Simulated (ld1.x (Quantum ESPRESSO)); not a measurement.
## revPBE PAW dataset for Pu (Z = 94), scalar-relativistic all-electron reference.

```
Element                 : Pu
Generator               : ld1.x (Quantum ESPRESSO) 7.5
Type                    : PAW
Functional              : revPBE
Relativity              : scalar-relativistic
Frozen core             : [Xe] 4f14 5d10
Valence charge          : 16
Reference configuration : 5f6 6s2 6p6 6d0 7s2 7p0
Partial waves           : 6s (bound): rcut 1.80, rcutus 1.95 bohr; 7s (bound): rcut 1.80, rcutus 1.95 bohr; 6p (bound): rcut 2.95, rcutus 3.20 bohr; 7p (bound, empty): rcut 2.95, rcutus 3.20 bohr; 6d (bound, empty): rcut 3.95, rcutus 4.20 bohr; 6d channel at 0.25 Ry: rcut 3.95, rcutus 4.20 bohr; 5f (bound): rcut 1.15, rcutus 1.55 bohr; 5f channel at 4.5 Ry: rcut 1.15, rcutus 1.55 bohr
Local potential         : all-electron potential smoothed inside 1.80 bohr (lloc = -2)
Core correction         : Bessel-smoothed model core inside 0.85 bohr
Augmentation charge     : BESSEL, radius 0.95 bohr
```

All-electron outer shells of the reference configuration (revPBE, scalar-relativistic, ld1.x):

```json
{"shell": "5p", "level (eV)": "-222.96", "outermost node (bohr)": "0.39", "outermost maximum (bohr)": "0.67"}
{"shell": "5d", "level (eV)": "-105.95", "outermost node (bohr)": "0.41", "outermost maximum (bohr)": "0.76"}
{"shell": "6s", "level (eV)": "-48.98", "outermost node (bohr)": "0.75", "outermost maximum (bohr)": "1.29"}
{"shell": "6p", "level (eV)": "-22.36", "outermost node (bohr)": "0.85", "outermost maximum (bohr)": "1.56"}
{"shell": "7s", "level (eV)": "-3.79", "outermost node (bohr)": "1.69", "outermost maximum (bohr)": "3.51"}
{"shell": "5f", "level (eV)": "-1.94", "outermost node (bohr)": "0.42", "outermost maximum (bohr)": "0.99"}
{"shell": "6d", "level (eV)": "-1.26", "outermost node (bohr)": "1.03", "outermost maximum (bohr)": "2.48"}
{"shell": "7p", "level (eV)": "-0.95", "outermost node (bohr)": "2.19", "outermost maximum (bohr)": "5.18"}
```

Problem. Is the overlap operator S = 1 + Σ q|β⟩⟨β| positive definite (Bessel basis up to 400 Ry)?

Solution. No: its lowest eigenvalue is -0.141, in the p channel, so the generalised eigenproblem breaks down once the basis is large enough.

Its largest configuration-test error is -14 meV (5f6 6s2 6p6 6d0 7s0 7p0). Test run stopped at test 3 of 7 (negative rho).

The ghost test of this file was not conclusive. Its overlap operator is not positive definite in a basis up to 400 Ry (lowest eigenvalue p -0.14), so the file is unfit for use: the generalised eigenproblem breaks down once the basis is large enough, and its test numbers describe a broken file.

The run behind this took 2.2 s (wall time) on one thread (processor not recorded).
